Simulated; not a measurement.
Reactions of `S[SiH2][CH2][GeH3]`.

Isolated molecules relaxed with PBE0-D4/def2-TZVP; ΔE leaves out vibrations. CCSD(T)/CBS is the MP2 limit (def2-TZVPP, def2-QZVPP) plus CCSD(T) − MP2 in def2-TZVPP, frozen cores. This one scheme is used for every species. Functionals use def2-TZVPP. No spin–orbit coupling; open shells (•) take unrestricted orbitals. def2 core potentials past Kr. For Ge, Sn outer-core shells are correlated without core-valence functions, which leaves a few kJ/mol of doubt a bond. Scalar relativity is left out up to krypton. One conformer a species, not always the lowest.

| reaction | CCSD(T)/CBS(def2) (eV) |
| --- | --- |
| `S[SiH2][CH2][GeH3]` + SiH₄ → `[SiH3][SiH2]S` + `[CH3][GeH3]` | ? |
| `S[SiH2][CH2][GeH3]` → `C[SiH2][GeH2][SH]` | -0.10 |
| `S[SiH2][CH2][GeH3]` + `C[SiH2]CCl` → `S[SiH2]CCl` + `C[SiH2][CH2][GeH3]` | ? |
| `S[SiH2][CH2][GeH3]` + CH₄ → `C[SiH2][CH2][GeH3]` + H₂S | 0.69 |
| `S[SiH2][CH2][GeH3]` + `BCB` → `B[SiH2][CH2][GeH3]` + `BCS` | 1.71 |
| `S[SiH2][CH2][GeH3]` → `[CH2]` (triplet) + `S[SiH2][GeH3]` | 4.75 |
| `S[SiH2][CH2][GeH3]` → `[SH]`• + `[SiH2][CH2][GeH3]`• | 4.06 |
| `S[SiH2][CH2][GeH3]` + NH₃ → `N[SiH2][CH2][GeH3]` + H₂S | 0.15 |
| `S[SiH2][CH2][GeH3]` + `[CH3][AlH][SnH3]` → `S[SiH2][SnH3]` + `[CH3][AlH][CH2][GeH3]` | 0.18 |
| `S[SiH2][CH2][GeH3]` → `[SiH3][CH2][GeH2][SH]` | ? |

(1) Fill in the missing values. (Estimate.)

Largest T1 diagnostic: 0.013, for `S[SiH2][SnH3]`.

## Answers

(1) The calculation gave: `S[SiH2][CH2][GeH3]` + SiH₄ → `[SiH3][SiH2]S` + `[CH3][GeH3]`: +0.10 eV; `S[SiH2][CH2][GeH3]` + `C[SiH2]CCl` → `S[SiH2]CCl` + `C[SiH2][CH2][GeH3]`: +0.03 eV; `S[SiH2][CH2][GeH3]` → `[SiH3][CH2][GeH2][SH]`: +0.13 eV.

Wall times of runs on species here (2 to 14 atoms): PBE0-D4/def2-TZVPP single point (23 runs), 0.25 to 8.5 s each on 2 to 4 threads, plus one NVIDIA H100 GPU for one of the runs; PBE0-D4/def2-TZVP vibrational analysis (17 runs), 1.7 s to 4.4 min each on 2 to 4 threads. They ran on various AMD EPYC, Arm Neoverse and Intel Xeon processors (where recorded). Some hosts and some GPUs were shared, and the program was a development build.
